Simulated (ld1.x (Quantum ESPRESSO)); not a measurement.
**Logarithmic derivatives: einsteinium, PAW**

ld1.x (Quantum ESPRESSO) 7.5 input, shortened:

```
&input
   title='Es', zed=99., rel=1, dft='PBE', iswitch=3,
   config='[Rn] 5f11 6d0 7s2 7p0'
 /
 &inputp
   pseudotype=3, lpaw=.true., tm=.true., lloc=-1, rcloc=2.85,
   nlcc=.true., new_core_ps=.true., rcore=0.75,
   which_augfun='BESSEL', rmatch_augfun=1.15
 /
8
6S  1  0   2.00   0.00  1.75  2.45  0.0
7S  2  0   2.00   0.00  1.75  2.45  0.0
6P  2  1   6.00   0.00  3.30  3.50  0.0
7P  3  1   0.00   0.00  3.30  3.50  0.0
6D  3  2   0.00   0.00  2.65  3.50  0.0
6D  3  2   0.00   0.75  2.65  3.50  0.0
5F  4  3  11.00   0.00  1.20  1.60  0.0
5F  4  3   0.00   1.25  1.20  1.60  0.0
 &test
   configts(1)='5f11 6s2 6p6 6d0 7s2 7p0'
 /
```

The phase is arctan(r·u′/u) with u = r·R(r), unwrapped; energies in Ry, scanned from -6 to 5 Ry. A pole is an energy at which the radial function vanishes at the test radius. The pseudo phase is shifted by a multiple of π to meet the all-electron one at the reference energy, and phase errors are pseudo minus all-electron; the curves can meet again beyond the range given. Levels narrower than the energy grid can be missing from the lists of poles.

For each channel, where are the poles, and over which energies does the pseudopotential scatter like the atom?

```json
{"channel": "s", "radius (bohr)": "3.80", "reference energy (Ry)": "-0.29", "poles, all-electron": "0.54, 4.80", "poles, pseudo": "0.53, 3.29", "unbroken range about the reference energy with phases within 0.05 rad": "below 1.4", "phase error 1 Ry above the reference energy (rad)": "-0.007"}
{"channel": "p", "radius (bohr)": "3.80", "reference energy (Ry)": "-0.06", "poles, all-electron": "-1.78, 1.67", "poles, pseudo": "-1.77, -1.11, 0.52", "unbroken range about the reference energy with phases within 0.05 rad": "-0.3 to 0.0", "phase error 1 Ry above the reference energy (rad)": "-0.446"}
{"channel": "d", "radius (bohr)": "3.80", "reference energy (Ry)": "-0.05", "poles, all-electron": "0.36, 3.47", "poles, pseudo": "0.36, 2.27", "unbroken range about the reference energy with phases within 0.05 rad": "below 1.3", "phase error 1 Ry above the reference energy (rad)": "-0.001"}
{"channel": "f", "radius (bohr)": "3.80", "reference energy (Ry)": "-0.33", "poles, all-electron": "-0.32, 2.32", "poles, pseudo": "-0.32, 2.32", "unbroken range about the reference energy with phases within 0.05 rad": "below 3.8", "phase error 1 Ry above the reference energy (rad)": "+0.000"}
```

The ghost test of this file was not conclusive. Its overlap operator is not positive definite in a basis up to 400 Ry (lowest eigenvalue p -1.65), so the file is unfit for use: the generalised eigenproblem breaks down once the basis is large enough, and its test numbers describe a broken file.

Phases in the f channel:

```json
{"E (Ry)": "-6.00", "all-electron": "1.467", "pseudo": "1.467"}
{"E (Ry)": "-5.74", "all-electron": "1.465", "pseudo": "1.465"}
{"E (Ry)": "-5.48", "all-electron": "1.463", "pseudo": "1.463"}
{"E (Ry)": "-5.22", "all-electron": "1.460", "pseudo": "1.460"}
{"E (Ry)": "-4.96", "all-electron": "1.458", "pseudo": "1.458"}
{"E (Ry)": "-4.70", "all-electron": "1.455", "pseudo": "1.455"}
{"E (Ry)": "-4.44", "all-electron": "1.452", "pseudo": "1.452"}
{"E (Ry)": "-4.18", "all-electron": "1.448", "pseudo": "1.448"}
{"E (Ry)": "-3.92", "all-electron": "1.445", "pseudo": "1.445"}
{"E (Ry)": "-3.66", "all-electron": "1.441", "pseudo": "1.441"}
{"E (Ry)": "-3.40", "all-electron": "1.437", "pseudo": "1.437"}
{"E (Ry)": "-3.14", "all-electron": "1.432", "pseudo": "1.432"}
{"E (Ry)": "-2.88", "all-electron": "1.427", "pseudo": "1.427"}
{"E (Ry)": "-2.62", "all-electron": "1.421", "pseudo": "1.421"}
{"E (Ry)": "-2.36", "all-electron": "1.414", "pseudo": "1.414"}
{"E (Ry)": "-2.10", "all-electron": "1.407", "pseudo": "1.407"}
{"E (Ry)": "-1.84", "all-electron": "1.397", "pseudo": "1.397"}
{"E (Ry)": "-1.58", "all-electron": "1.387", "pseudo": "1.387"}
{"E (Ry)": "-1.32", "all-electron": "1.374", "pseudo": "1.374"}
{"E (Ry)": "-1.06", "all-electron": "1.358", "pseudo": "1.358"}
{"E (Ry)": "-0.80", "all-electron": "1.336", "pseudo": "1.336"}
{"E (Ry)": "-0.54", "all-electron": "1.298", "pseudo": "1.298"}
{"E (Ry)": "-0.28", "all-electron": "-1.760", "pseudo": "-1.760"}
{"E (Ry)": "-0.02", "all-electron": "-1.875", "pseudo": "-1.875"}
{"E (Ry)": "0.24", "all-electron": "-1.953", "pseudo": "-1.953"}
{"E (Ry)": "0.50", "all-electron": "-2.082", "pseudo": "-2.082"}
{"E (Ry)": "0.76", "all-electron": "-2.375", "pseudo": "-2.375"}
{"E (Ry)": "1.02", "all-electron": "-3.189", "pseudo": "-3.189"}
{"E (Ry)": "1.28", "all-electron": "-4.090", "pseudo": "-4.090"}
{"E (Ry)": "1.54", "all-electron": "-4.426", "pseudo": "-4.426"}
{"E (Ry)": "1.80", "all-electron": "-4.571", "pseudo": "-4.571"}
{"E (Ry)": "2.06", "all-electron": "-4.654", "pseudo": "-4.654"}
{"E (Ry)": "2.32", "all-electron": "-4.713", "pseudo": "-4.712"}
{"E (Ry)": "2.58", "all-electron": "-4.762", "pseudo": "-4.761"}
{"E (Ry)": "2.84", "all-electron": "-4.811", "pseudo": "-4.809"}
{"E (Ry)": "3.10", "all-electron": "-4.869", "pseudo": "-4.867"}
{"E (Ry)": "3.36", "all-electron": "-4.957", "pseudo": "-4.950"}
{"E (Ry)": "3.62", "all-electron": "-5.132", "pseudo": "-5.111"}
{"E (Ry)": "3.88", "all-electron": "-5.695", "pseudo": "-5.591"}
{"E (Ry)": "4.14", "all-electron": "-7.016", "pseudo": "-6.885"}
{"E (Ry)": "4.40", "all-electron": "-7.488", "pseudo": "-7.445"}
{"E (Ry)": "4.66", "all-electron": "-7.641", "pseudo": "-7.619"}
{"E (Ry)": "4.92", "all-electron": "-7.716", "pseudo": "-7.701"}
```

The calculation behind this took 3.3 s of wall time on one thread (processor not recorded).
